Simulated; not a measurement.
Cn, 112 electrons, occupied as [Rn] 5f14 6d10 7s2 (a chosen configuration; the ground configuration is not known). All-electron calculation, Dirac Kohn-Sham, exchange-only LDA, spin-unpolarised, spherical densities, finite nucleus; Fermi nuclear charge, rms radius 6.07 fm (estimated from 0.836 A^(1/3) + 0.57 fm). Program: a radial shooting solver on a logarithmic mesh with Libxc functionals.

Radial electron density D(r) = 4 pi r^2 rho(r):

```
   r/bohr * D(r) (the largest magnitude, 227, reaches the edge; | marks zero)
 0.002478 |                                     *
 0.003386 |                                           *
 0.004625 |                                                *
 0.006319 |                                                *
 0.008633 |                                             *
  0.01179 |                                         *
  0.01611 |                                         *
  0.02201 |                                                *
  0.02983 |                                                      *
  0.04075 |                                                  *
  0.05568 |                                             *
  0.07606 |                                                    *
   0.1039 |                                                    *
    0.142 |                                       *
   0.1939 |                                          *
   0.2649 |                                   *
    0.362 |                  *
   0.4945 |                 *
   0.6756 |            *
   0.9229 |      *
    1.251 |   *
    1.709 | *
    2.334 |*
    3.189 *
    4.357 *
    5.952 *
    8.132 *
```

D(r) has 5 maxima, at r = 0.00560, 0.0308, 0.0893, 0.210, 0.483 bohr, and minima at 0.0134, 0.0539, 0.154, 0.415 bohr, inside which lie 2.25, 10.52, 30.33, 63.64 electrons.

The run behind this took 0.21 s (wall time) on one thread (processor not recorded).
